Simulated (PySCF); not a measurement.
Correlation energy of K⁻ (potassium, charge -1)

[Ar] 4s2, closed-shell 1S. Computed with PySCF 2.14 in aug-cc-pVQZ-X2C (8s7p5d3f2g, 93 functions), with the spin-free X2C one-electron Hamiltonian (Gaussian nucleus). Frozen: [Ar]; 2 electrons correlated.

With two correlated electrons CCSD is exact within the correlated space (frozen core and kept virtual orbitals).

```tsv
level	correlation energy (mhartree)
CCSD	-21.14
```

Diagnostics: T1 = 0.055, D1 = 0.0774, largest double amplitude 0.096.

T1 exceeds 0.03, a sign that the reference determinant is poor.

Cost of the coupled-cluster step: roughly 6 core-seconds, for 2 correlated electrons.

Iterations:

```
CC2 = 0
CCSD nocc = 1, nmo = 84
frozen orbitals [0, 1, 2, 3, 4, 5, 6, 7, 8]
max_cycle = 100
direct = 0
conv_tol = 1e-08
conv_tol_normt = 1e-06
diis_space = 8
diis_start_cycle = 0
Init t2, MP2 energy = -601.47569684122  E_corr(MP2) -0.0142977889930255
Init E_corr(CCSD) = -0.0142977890715211
cycle = 1  E_corr(CCSD) = -0.0164647515196645  dE = -0.00216696245  norm(t1,t2) = 0.0708322
cycle = 2  E_corr(CCSD) = -0.0184820130302976  dE = -0.00201726151  norm(t1,t2) = 0.0422963
cycle = 3  E_corr(CCSD) = -0.020804797153357  dE = -0.00232278412  norm(t1,t2) = 0.0266872
cycle = 4  E_corr(CCSD) = -0.0211092106366833  dE = -0.000304413483  norm(t1,t2) = 0.00661487
cycle = 5  E_corr(CCSD) = -0.0211241618912731  dE = -1.49512546e-05  norm(t1,t2) = 0.00345567
cycle = 6  E_corr(CCSD) = -0.0211640778909753  dE = -3.99159997e-05  norm(t1,t2) = 0.00116351
cycle = 7  E_corr(CCSD) = -0.021135329022371  dE = 2.87488686e-05  norm(t1,t2) = 0.000498362
cycle = 8  E_corr(CCSD) = -0.0211308230850239  dE = 4.50593735e-06  norm(t1,t2) = 0.000250068
cycle = 9  E_corr(CCSD) = -0.0211395160297025  dE = -8.69294468e-06  norm(t1,t2) = 0.000110482
cycle = 10  E_corr(CCSD) = -0.021137323858189  dE = 2.19217151e-06  norm(t1,t2) = 3.66594e-05
cycle = 11  E_corr(CCSD) = -0.0211376120617413  dE = -2.88203552e-07  norm(t1,t2) = 8.4117e-06
cycle = 12  E_corr(CCSD) = -0.0211376806513291  dE = -6.85895878e-08  norm(t1,t2) = 2.48483e-06
cycle = 13  E_corr(CCSD) = -0.0211376736248887  dE = 7.02644042e-09  norm(t1,t2) = 6.63302e-07
CCSD converged
E(CCSD) = -601.4825367258516  E_corr = -0.02113767362488866
```
